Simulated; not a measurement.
Results of a calculation; reference values are marked as such.
Exchange energies: the exact (Fock) value of the Kohn-Sham orbitals and density-functional approximations, as 100 (|E| - |E exact|)/|E exact|, negative where the magnitude is too small. Species: Au+ [Xe] 4f14 5d10; Th37+ [Kr] 4d10 4f7; Hg2+ [Xe] 4f14 5d10; Ru3+ [Kr] 4d5; Re [Xe] 4f14 5d5 6s2. Code: a radial shooting solver on a logarithmic mesh with Libxc functionals. Model: non-relativistic Kohn-Sham, exchange-only PBE, spin-polarised, spherical densities, point nucleus. Every spin shell is full or empty, so the densities are truly spherical. Functionals are evaluated on that one density, not self-consistently.

[
 {"functional": "exact (hartree)", "Au+": "-337.888", "Th37+": "-364.095", "Hg2+": "-344.694", "Ru3+": "-128.305", "Re": "-309.859"},
 {"functional": "LDA", "Au+": "-3.79", "Th37+": "-4.19", "Hg2+": "-3.80", "Ru3+": "-5.17", "Re": "-3.81"},
 {"functional": "B88", "Au+": "+0.10", "Th37+": "-0.07", "Hg2+": "+0.07", "Ru3+": "0.00", "Re": "+0.18"},
 {"functional": "PBE", "Au+": "-0.31", "Th37+": "-0.50", "Hg2+": "-0.34", "Ru3+": "-0.47", "Re": "-0.23"},
 {"functional": "PW91", "Au+": "+0.08", "Th37+": "-0.12", "Hg2+": "+0.05", "Ru3+": "-0.04", "Re": "+0.16"},
 {"functional": "PW86", "Au+": "-0.36", "Th37+": "-0.51", "Hg2+": "-0.39", "Ru3+": "-0.15", "Re": "-0.25"},
 {"functional": "WC", "Au+": "-0.60", "Th37+": "-0.83", "Hg2+": "-0.62", "Ru3+": "-0.95", "Re": "-0.53"},
 {"functional": "SOGGA", "Au+": "-1.78", "Th37+": "-2.04", "Hg2+": "-1.80", "Ru3+": "-2.43", "Re": "-1.74"},
 {"functional": "B86b", "Au+": "+0.03", "Th37+": "-0.15", "Hg2+": "+0.01", "Ru3+": "-0.02", "Re": "+0.12"},
 {"functional": "G96", "Au+": "+0.49", "Th37+": "+0.34", "Hg2+": "+0.47", "Ru3+": "+0.31", "Re": "+0.57"},
 {"functional": "TPSS", "Au+": "-0.39", "Th37+": "-0.53", "Hg2+": "-0.42", "Ru3+": "-0.25", "Re": "-0.31"},
 {"functional": "SCAN", "Au+": "+0.08", "Th37+": "-0.06", "Hg2+": "+0.06", "Ru3+": "+0.19", "Re": "+0.15"},
 {"functional": "r2SCAN", "Au+": "-0.15", "Th37+": "-0.28", "Hg2+": "-0.17", "Ru3+": "-0.09", "Re": "-0.09"},
 {"functional": "MS2", "Au+": "-0.64", "Th37+": "-0.79", "Hg2+": "-0.66", "Ru3+": "-0.55", "Re": "-0.56"},
 {"functional": "Tao-Mo", "Au+": "-0.81", "Th37+": "-0.95", "Hg2+": "-0.83", "Ru3+": "-0.79", "Re": "-0.73"},
 {"functional": "MVS", "Au+": "+0.10", "Th37+": "-0.04", "Hg2+": "+0.09", "Ru3+": "+0.04", "Re": "+0.14"}
]

Time and hardware: 5 timed runs behind this took 0.26 to 0.42 s of wall time each (median 0.38 s), on one thread (processor not recorded).
